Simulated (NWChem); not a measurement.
System: C2H6InN; SMILES of its parts CC#N.[InH3]

Excerpt of the output:

```
             Northwest Computational Chemistry Package (NWChem) 7.3.0
             --------------------------------------------------------

 C1  symmetry detected

                             Geometry "geometry" -> ""
                             -------------------------

 Output coordinates in angstroms (scale by  1.889725989 to convert to a.u.)

  No.       Tag          Charge          X              Y              Z
 ---- ---------------- ---------- -------------- -------------- --------------
    1 In                  49.0000    -0.00221972     1.14243298     0.00021596
    2 H                    1.0000    -1.21546953     1.28136880    -1.23829896
    3 H                    1.0000    -0.47147501     1.29228298     1.66839542
    4 H                    1.0000     1.66905721     1.36185689    -0.42936753
    5 C                    6.0000    -0.01891641    -3.89509044     0.00124785
    6 C                    6.0000     0.01240661    -2.44659680    -0.00022333
    7 N                    7.0000     0.03536180    -1.29388349    -0.00306778
    8 H                    1.0000    -0.58029152    -4.25702313    -0.87189049
    9 H                    1.0000    -0.50676790    -4.25814830     0.91695344
   10 H                    1.0000     1.00523907    -4.29224549    -0.04104639

 Effective nuclear repulsion energy (a.u.)     275.0811201142

                                 NWChem DFT Module
                                 -----------------

 Summary of "ao basis" -> "ao basis" (spherical)
 ------------------------------------------------------------------------------
       Tag                 Description            Shells   Functions and Types
 ---------------- ------------------------------  ------  ---------------------
 In                         def2-svp                10       26   4s4p2d
 H                          def2-svp                 3        5   2s1p
 C                          def2-svp                 6       14   3s2p1d
 N                          def2-svp                 6       14   3s2p1d

            General Information
            -------------------
          SCF calculation type: DFT
          Wavefunction type:  closed shell.
          No. of atoms     :    10
          No. of electrons :    46
           Alpha electrons :    23
            Beta electrons :    23
          Charge           :     0
          Spin multiplicity:     1
          Use of symmetry is: off; symmetry adaption is: off
          Maximum number of iterations: 150
          AO basis - number of functions:    98
                     number of shells:    46
          Convergence on energy requested:  1.00D-06
          Convergence on density requested:  1.00D-05
          Convergence on gradient requested:  5.00D-04

              XC Information
              --------------
                        MPW1K Method XC Functional
                     Hartree-Fock (Exact) Exchange  0.428
                        mPW91  Exchange Functional  0.572
                Perdew 1991 Correlation Functional  1.000 non-local
            Perdew 1991 LDA Correlation Functional  1.000 local

             Grid Information
             ----------------
          Grid used for XC integration:  medium
          Radial quadrature: Mura-Knowles
          Angular quadrature: Lebedev.
          Tag              B.-S. Rad. Rad. Pts. Rad. Cut. Ang. Pts.
          ---              ---------- --------- --------- ---------
          In                  1.55      123          13.0       590
          H                   0.35       45          15.0       434
          C                   0.70       49          14.0       434
          N                   0.65       49           9.0       434
          Grid pruning is: on
          Number of quadrature shells:   540
          Spatial weights used:  Erf1

      Superposition of Atomic Density Guess
      -------------------------------------

 Sum of atomic energies:        -350.53977860

      Non-variational initial energy
      ------------------------------

 Total energy =    -323.344853
 1-e energy   =    -822.854741
 2-e energy   =     343.037118
 HOMO         =      -0.325363
 LUMO         =       0.032218

     ---------------------------------------------
      Total Density - Mulliken Population Analysis
     ---------------------------------------------

    Atom       Charge   Shell Charges
 -----------   ------   -------------------------------------------------------
    1 In  21    20.48   2.60 -0.60  0.80  0.39  3.22  2.77  0.87  0.38  9.69  0.35
    2 H    1     1.23   0.69  0.54  0.01
    3 H    1     1.23   0.69  0.54  0.01
    4 H    1     1.23   0.69  0.54  0.01
    5 C    6     6.09   1.99  0.94  0.09  2.01  1.04  0.02
    6 C    6     5.68   1.99  0.98  0.27  1.61  0.77  0.06
    7 N    7     7.49   1.99  1.10  0.51  2.41  1.46  0.03
    8 H    1     0.86   0.64  0.19  0.02
    9 H    1     0.86   0.64  0.19  0.02
   10 H    1     0.86   0.64  0.19  0.02

   convergence    iter        energy       DeltaE   RMS-Dens  Diis-err
 ---------------- ----- ----------------- --------- --------- ---------
 d= 0,ls=0.0,diis     1   -324.5086748138 -4.81D+02  9.86D-03  4.84D-01
 d= 0,ls=0.0,diis     2   -324.4334382220  7.52D-02  5.91D-03  1.37D+00
 d= 0,ls=0.0,diis     3   -324.5843947382 -1.51D-01  9.62D-04  9.23D-03
 d= 0,ls=0.0,diis     4   -324.5854273078 -1.03D-03  2.90D-04  1.34D-03
 d= 0,ls=0.0,diis     5   -324.5855991087 -1.72D-04  4.54D-05  1.79D-05
  Resetting Diis
 d= 0,ls=0.0,diis     6   -324.5856017697 -2.66D-06  1.16D-05  2.45D-06
 d= 0,ls=0.0,diis     7   -324.5856020215 -2.52D-07  6.31D-06  1.98D-07

         Total DFT energy =     -324.585602021513
      One electron energy =     -825.810782766312
           Coulomb energy =      381.363540111498
    Exchange-Corr. energy =      -36.611129732968
 Nuclear repulsion energy =      156.472770366269

 Numeric. integr. density =       46.000050685201

                       DFT Final Molecular Orbital Analysis
                       ------------------------------------

 Vector   21  Occ=2.000000D+00  E=-4.075410D-01
              MO Center=  3.4D-03,  9.9D-01, -9.3D-04, r^2= 3.2D+00
   Bfn.  Coefficient  Atom+Function         Bfn.  Coefficient  Atom+Function
  ----- ------------  ---------------      ----- ------------  ---------------
     3      0.531871   1 In s                 1     -0.342596   1 In s
    74      0.217627   7 N  py               72     -0.193353   7 N  s
    37      0.181891   4 H  s                27      0.180272   2 H  s
    32      0.180371   3 H  s                71     -0.161211   7 N  s
     4      0.136244   1 In s                21     -0.129405   1 In d  2

 Vector   22  Occ=2.000000D+00  E=-2.922596D-01
              MO Center= -5.6D-01,  1.2D+00,  2.6D-01, r^2= 3.2D+00
   Bfn.  Coefficient  Atom+Function         Bfn.  Coefficient  Atom+Function
  ----- ------------  ---------------      ----- ------------  ---------------
    13      0.332422   1 In pz               32      0.318114   3 H  s
    27     -0.285808   2 H  s                33      0.241277   3 H  s
    28     -0.216813   2 H  s                20     -0.128289   1 In d  1
    10     -0.114835   1 In pz                7     -0.107418   1 In pz
    16      0.107323   1 In pz               19     -0.074716   1 In d  0

 Vector   23  Occ=2.000000D+00  E=-2.920060D-01
              MO Center=  5.4D-01,  1.2D+00, -2.6D-01, r^2= 3.2D+00
   Bfn.  Coefficient  Atom+Function         Bfn.  Coefficient  Atom+Function
  ----- ------------  ---------------      ----- ------------  ---------------
    37      0.348390   4 H  s                11      0.332384   1 In px
    38      0.264086   4 H  s                27     -0.202670   2 H  s
    28     -0.153854   2 H  s                32     -0.146806   3 H  s
     8     -0.114776   1 In px               19      0.110972   1 In d  0
    33     -0.111392   3 H  s                 5     -0.107361   1 In px

 Vector   24  Occ=0.000000D+00  E= 1.879037D-02
              MO Center=  8.4D-02, -2.3D+00,  2.9D-02, r^2= 3.3D+00
   Bfn.  Coefficient  Atom+Function         Bfn.  Coefficient  Atom+Function
  ----- ------------  ---------------      ----- ------------  ---------------
    95     -0.578047  10 H  s                62      0.530914   6 C  px
    76     -0.492289   7 N  px               59      0.434814   6 C  px
    90      0.415166   9 H  s                73      0.371343   7 N  px
    48      0.306904   5 C  px               85      0.219202   8 H  s
    94     -0.203680  10 H  s                14     -0.200247   1 In px

 Vector   25  Occ=0.000000D+00  E= 1.896886D-02
              MO Center= -6.9D-02, -2.3D+00, -3.1D-02, r^2= 3.2D+00
   Bfn.  Coefficient  Atom+Function         Bfn.  Coefficient  Atom+Function
  ----- ------------  ---------------      ----- ------------  ---------------
    85      0.581590   8 H  s                64      0.532972   6 C  pz
    78     -0.493933   7 N  pz               90     -0.456335   9 H  s
    61      0.435605   6 C  pz               75      0.372688   7 N  pz
    50      0.308479   5 C  pz               16     -0.201558   1 In pz
    84      0.196951   8 H  s                33      0.171068   3 H  s

 Vector   26  Occ=0.000000D+00  E= 2.969139D-02
              MO Center= -7.0D-04,  8.6D-01,  9.6D-04, r^2= 8.8D+00
   Bfn.  Coefficient  Atom+Function         Bfn.  Coefficient  Atom+Function
  ----- ------------  ---------------      ----- ------------  ---------------
    44      1.002331   5 C  s                15      0.850874   1 In py
    95     -0.395375  10 H  s                72      0.381015   7 N  s
    58     -0.363893   6 C  s                90     -0.327929   9 H  s
    85     -0.324634   8 H  s                12      0.315137   1 In py
    63      0.166502   6 C  py               71      0.150694   7 N  s

[...]
```

Level: MPW1K/def2-SVP with def2 effective core potentials on In. Structure relaxed at the PBE0/def2-SVP level. No frequency run checked for a minimum. def2 effective core potentials on In; no spin-orbit coupling.

Q: Write an input that gives this output.

A: One answer among several that fit: the input that was run:
```
start job
memory heap 200 mb stack 900 mb global 1100 mb
geometry units angstroms noautoz
  In     1.115069     0.072538     0.476378
  H      1.436764    -1.630925     0.335227
  H      1.729892     1.155680    -0.737819
  H      0.648701     0.716360     2.023585
  C     -3.499883    -0.233845    -1.519936
  C     -2.182434    -0.131173    -0.925879
  N     -1.133627    -0.051974    -0.453635
  H     -3.798224    -1.289862    -1.585728
  H     -3.489986     0.199644    -2.530043
  H     -4.231944     0.307971    -0.904357
end
basis spherical
  In library def2-svp
  H library def2-svp
  C library def2-svp
  N library def2-svp
end
ecp
  In library def2-ecp
end
dft
  xc mpw1k
  iterations 150
  mulliken
end
task dft energy
```
